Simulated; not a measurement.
Reaction (formal exchange of groups at a B–Si bond): `BB(C)[SiH2]F` + `CCOC` → `BB(C)CC` + `CO[SiH2]F`

Isolated molecules relaxed with PBE0-D4/def2-TZVP; ΔE leaves out vibrations. CBS: MP2 limit from def2 TZ/QZ plus the TZ coupled-cluster correction, frozen cores. DFT in def2-TZVPP. Each species was taken in one conformer, which may not be the lowest.

```
        level  ΔE (kcal/mol)
          PBE          -37.2
HF/def2-QZVPP          -47.5
```

(1) What does CCSD(T)/CBS give? (Estimate.)

Largest T1 diagnostic among the species: 0.013.

Results:

(1) The calculation gave: -44.8 kcal/mol. The listed levels differ from it by 7.6, -2.7 kcal/mol.

From PBE to PBE0 (25 % exact exchange), in def2-TZVPP and without D4, ΔE moves by −2.8 kcal/mol.

CCSD(T)/CBS has its own doubt, a few kJ/mol and more with outer-core shells, so smaller differences from it don't rank the levels.

Wall-clock times of runs on species here: PBE0-D4/def2-TZVP vibrational analysis (2 runs), 2.1 to 5.2 min each. They ran on 2 threads (processor not recorded). Development build of the program.
